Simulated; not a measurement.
The numbers below are computed, except where a source is named.
The copper ion Cu7+, configuration [Ne] 3s2 3p5 3d5 (not the ground configuration).

Code: a radial shooting solver on a logarithmic mesh with Libxc functionals. Model: scalar-relativistic Kohn-Sham, PBEsol, spin-polarised, spherical densities, finite nucleus; open shells are filled with parallel spins first; Fermi nuclear charge, rms radius 3.8823 fm.

Energy parts (hartree):
total: -1634.70008
kinetic: 1659.43782
electron-nucleus: -3807.25567
Hartree: 574.58808
exchange-correlation: -61.47032

Orbitals (lengths in bohr, moments of r in powers of bohr):
| orbital | occ. | eigenvalue (hartree) | <1/r> | <r^4> |
|---|---|---|---|---|
| 1s up | 1 | -331.0688 | 29.14 | 0.00003447 |
| 1s down | 1 | -331.0438 | 29.14 | 0.00003446 |
| 2s up | 1 | -45.17003 | 6.321 | 0.007423 |
| 2s down | 1 | -44.98142 | 6.338 | 0.007329 |
| 2p up | 3 | -39.83315 | 6.205 | 0.005533 |
| 2p down | 3 | -39.67789 | 6.220 | 0.005445 |
| 3s up | 1 | -9.88832 | 2.117 | 0.4166 |
| 3s down | 1 | -9.50879 | 2.095 | 0.4331 |
| 3p up | 3 | -8.27623 | 2.001 | 0.4864 |
| 3p down | 2 | -7.90106 | 1.976 | 0.5140 |
| 3d up | 5 | -5.67074 | 1.782 | 0.6331 |
| 3d down | 0 | -5.29420 | 1.753 | 0.7153 |

The highest occupied level is 3d up at -154.31 eV. Summed over all electrons, <r^2> = 7.140 bohr^2, which gives a Langevin (diamagnetic) susceptibility term of -5.66 x 10^-6 cm^3/mol. The density falls to 0.001 e/bohr^3 at r = 2.02 bohr. The electron density at the nucleus is 2.239e+04 e/bohr^3 (large components only). The spin density at the nucleus is -2.430 e/bohr^3 (1s -1.050, 2s -5.333, 3s 3.953).

Cost: the run behind this took 0.17 s on one thread (processor not recorded).
